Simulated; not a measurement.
Input (RI-MP2/def2-QZVPPD):
A basis named .json is the Basis Set Exchange file of that set.

Input:
```yaml
crystal:
  periodic: [false, false, false]
  atoms:
    - {symbol: Mg, position_ang: [-0.00000000, -0.00000000, -0.69576168]}
    - {symbol: O, position_ang: [0.00000000, 0.00000000, 1.04364252]}
basis:
  gaussian:
    orbitals: def2-QZVPPD.json
    fitting: {mean_field: def2-universal-jkfit, correlation: def2-QZVPPD-RIFIT.json}
total_charge: -1
magnetization: {spin_polarized: true, initial_magnetization: 1}
correlation: {method: mp2, electrons: outside_noble_gas}
```

Output:

```
Functional definition: HF
integrals: 0.04 GiB planned
189 factors; integrals over basis functions are off by at most 1.6e0 eV
311 factors; integrals over basis functions are off by at most 9.5e-1 eV
mean field: 0.19 GiB planned
mean field evaluation 1: about -7467.0799 eV, gradient 1.6e1 eV
mean field evaluation 2: about -7467.5161 eV, gradient 1.6e1 eV
mean field evaluation 4: about -7468.6586 eV, gradient 1.8e0 eV
mean field evaluation 8: about -7468.8931 eV, gradient 2.6e-1 eV
mean field evaluation 16: about -7469.0894 eV, gradient 2.3e0 eV
mean field evaluation 32: about -7468.9007 eV, gradient 1.9e-6 eV
mean field evaluation 64: about -7469.2258 eV, gradient 9.8e-1 eV
mean field evaluation 96: about -7469.2443 eV, gradient 1.9e0 eV
mean field evaluation 128: about -7469.1796 eV, gradient 6.3e-3 eV
mean field -7469.26419627 eV, -274.4903963637 hartree, gradient 2.7e-6 eV, S^2 1.170634; 18 other end points of the search recorded, 0 dependent functions left out
6 core orbitals not correlated
reference -7469.26419627 eV, -274.4903963637 hartree; 5, 4 occupied and 118, 119 virtual orbitals, 311 factors
second order -6.54417181 eV of doubles, -0.00000000 eV of singles
Total energy: -7475.80836808 eV, -274.7308902420 hartree
```

This state (charge -1, doublet) is run at the relaxed geometry of the species with charge 0 and multiplicity 1.

The determinant is spin-contaminated: <S^2> is 1.17 against 0.75 for a pure state.
